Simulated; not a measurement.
Task: No4+, configuration [Rn] 5f12. All-electron calculation, scalar-relativistic Kohn-Sham, exchange-only PBE, spin-polarised, spherical densities, finite nucleus; open shells are filled with parallel spins first (spin-orbit coupling, left out, can overturn this in heavy ions); Fermi nuclear charge, rms radius 5.9 fm (estimated from 0.836 A^(1/3) + 0.57 fm). Program: a radial shooting solver on a logarithmic mesh with Libxc functionals. Some entries of the table are withheld. Estimate them.

| orbital | occ. | eigenvalue (eV) | <1/r> (bohr^-1) |
|---|---|---|---|
| 1s down | 1 | -149988.8 | 149.8 |
| 1s up | 1 | -149988.8 | 149.8 |
| 2s up | 1 | -29262.56 | 35.39 |
| 2s down | 1 | -29262.54 | 35.39 |
| 2p up | 3 | -23306.16 | 27.63 |
| 2p down | 3 | -23306.15 | 27.63 |
| 3s up | 1 | -7657.109 | 12.89 |
| 3s down | 1 | -7656.769 | 12.89 |
| 3p up | 3 | -6041.262 | 10.75 |
| 3p down | 3 | -6040.894 | 10.75 |
| 3d up | 5 | -4857.638 | 9.832 |
| 3d down | 5 | -4857.346 | 9.832 |
| 4s up | 1 | -2095.676 | 5.651 |
| 4s down | 1 | -2095.458 | 5.651 |
| 4p up | 3 | -1570.210 | 4.814 |
| 4p down | 3 | -1570.030 | 4.814 |
| 4d up | 5 | -1119.144 | 4.337 |
| 4d down | 5 | -1118.939 | 4.337 |
| 4f up | 7 | -668.9502 | 3.997 |
| 4f down | 7 | -668.6207 | 3.997 |
| 5s up | 1 | -521.9242 | 2.629 |
| 5s down | 1 | -520.8919 | 2.631 |
| 5p up | 3 | -352.2526 | 2.220 |
| 5p down | 3 | -350.9522 | 2.222 |
| 5d up | 5 | -196.0121 | 1.872 |
| 5d down | 5 | -194.5446 | 1.873 |
| 6s up | 1 | (1) | 1.133 |
| 6s down | 1 | (2) | 1.129 |
| 6p up | 3 | (3) | 0.8836 |
| 6p down | 3 | (4) | 0.8781 |
| 5f up | 7 | -53.1686 | 1.352 |
| 5f down | 5 | -51.7629 | 1.347 |

Result: 
(1) 6s up eigenvalue (eV): -109.5780
(2) 6s down eigenvalue (eV): -108.3824
(3) 6p up eigenvalue (eV): -68.6052
(4) 6p down eigenvalue (eV): -67.7852

The run behind this took 0.33 s on one thread of Arm Neoverse V2. The host was shared, so the time is rough.
